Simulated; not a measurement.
Reactions of C$_{2}$H$_{4}$AlN (`C#[C][AlH][NH2]`).

Calculated with an electronic-structure code (gas phase, PBE0-D4/def2-TZVP geometries, no zero-point term in ΔE). CCSD(T)/CBS is the MP2 limit (def2-TZVPP, def2-QZVPP) plus CCSD(T) − MP2 in def2-TZVPP, frozen cores. This one scheme is used for every species, atoms too. Functionals use def2-TZVPP. B3LYP here is the variant with VWN-RPA as its local correlation; programs differ in this. No spin–orbit coupling; open shells (•) take unrestricted orbitals. Spin–orbit coupling would lower the free atoms: a little for Al, C. For Ge outer-core shells are correlated without core-valence functions, so the limit isn't a true one: a few kJ/mol of doubt a bond, and 10 to 20 or more in all where bonds break to atoms. Scalar relativity is left out up to krypton. One conformer a species, not always the lowest.

```tsv
reaction	CCSD(T)/CBS(def2) (eV)
`C#[C][AlH][NH2]` + H₂ → `[NH2][AlH2]` + `C#C`	?
`C#[C][AlH][NH2]` + `CC` → `C#[C][AlH][CH2]C` + NH₃	1.17
`C#[C][AlH][NH2]` + CH₄ → `C#[C][AlH][CH3]` + NH₃	?
`C#[C][AlH][NH2]` + `[SiH3]N[SiH3]` → `[NH2][AlH][N]([SiH3])[SiH3]` + `C#C`	?
`C#[C][AlH][NH2]` → `N#C[CH2][AlH2]`	0.55
`C#[C][AlH][NH2]` → Al• + 2 C• + 4 H• + N•	31.59
`C#[C][AlH][NH2]` + `BF` → `[NH2][AlH][BH]F` + `C#C`	1.12
`C#[C][AlH][NH2]` + H–F → `C#[C][AlH][F]` + NH₃	-0.91
`C#[C][AlH][NH2]` + `N[SiH3]` → `C#CN[SiH3]` + `[NH2][AlH2]`	1.26
`C#[C][AlH][NH2]` + `F[SiH](F)[GeH3]` → `C#[C][AlH][GeH3]` + `N[SiH](F)F`	-0.02
```

**Question.** Fill in the missing values. (Estimate.)

**Answer.** The program gave: `C#[C][AlH][NH2]` + H₂ → `[NH2][AlH2]` + `C#C`: +0.50 eV; `C#[C][AlH][NH2]` + CH₄ → `C#[C][AlH][CH3]` + NH₃: +1.08 eV; `C#[C][AlH][NH2]` + `[SiH3]N[SiH3]` → `[NH2][AlH][N]([SiH3])[SiH3]` + `C#C`: -0.41 eV.

Largest T1 diagnostic: 0.018, for Al•.

Wall-clock times of runs on species here (2 to 14 atoms): PBE0-D4/def2-TZVPP single point (21 runs), 0.05 to 6 s each on 2 to 4 threads; CCSD(T)/def2-QZVPP single point (12 runs), 0.15 s to 4.8 min each on 2 to 4 threads, plus one NVIDIA H100 GPU for 3 of the runs; PBE0-D4/def2-TZVP relaxation (21 runs), 0.15 to 82 s each on 2 to 4 threads; PBE0-D4/def2-TZVP vibrational analysis (19 runs), 0.15 s to 3.4 min each on 2 to 4 threads. They ran on various AMD EPYC, Arm Neoverse and Intel Xeon processors (where recorded). Some hosts and some GPUs were shared, and the program was a development build.
